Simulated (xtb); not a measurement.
CHO2 (SMILES [O]C=O), doublet, geometry from GFN2-xTB; GFN2-xTB with ALPB(water) (xtb).

A correct input:

Here is a job for xtb.
```
$ xtb mol.xyz --gfn 2 --chrg 0 --uhf 1 --alpb water --json

# file mol.xyz
4

O     -1.07370959    -0.42926071    -0.00428227
C     -0.04616944     0.18751753     0.00141223
O      1.15027992     0.11826974     0.00194013
H     -0.33554598     1.36282262     0.01026371
```

It converges to -10.70465 Eh.

Edit:
```diff
-$ xtb mol.xyz --gfn 2 --chrg 0 --uhf 1 --alpb water --json
+$ xtb mol.xyz --gfn 2 --chrg 0 --uhf 1 --alpb actone --json
```

Task: What does the program do after this edit?

Result: The solvent name is misspelt. The program stops before any SCF cycle: `-1- solv_model_loadInternalParam: solvent: 'actone' is not parametrized`.

Edit:
```diff
-$ xtb mol.xyz --gfn 2 --chrg 0 --uhf 1 --alpb water --json
+$ xtb mol.xyz --gfn 3 --chrg 0 --uhf 1 --alpb water --json
```

Task: What does the program do after this edit?

Result: --gfn 3 names no method. The program accepts it and gives the same energy as the correct input, -10.70465 Eh, so here the slip does no harm.

Edit:
```diff
 # file mol.xyz
-4
+5
```

Task: What happens when this is run?

Result: The first line of the XYZ file counts one atom too many. The program stops before any SCF cycle: `-1- Error: Atom number missmatch in xyz file`.

Edit:
```diff
 # file mol.xyz
-4
+3
-H     -0.33554598     1.36282262     0.01026371
```

Task: What happens when this is run?

Result: The line of atom 4 (H) was lost. The run ends without an error, but with the wrong result: -10.27138 Eh against -10.70465 Eh for the correct input (271.9 kcal/mol). Signs: gap 5.88 eV in place of 4.83 eV; gradient norm 0.176 Eh/bohr in place of 0.011 Eh/bohr.
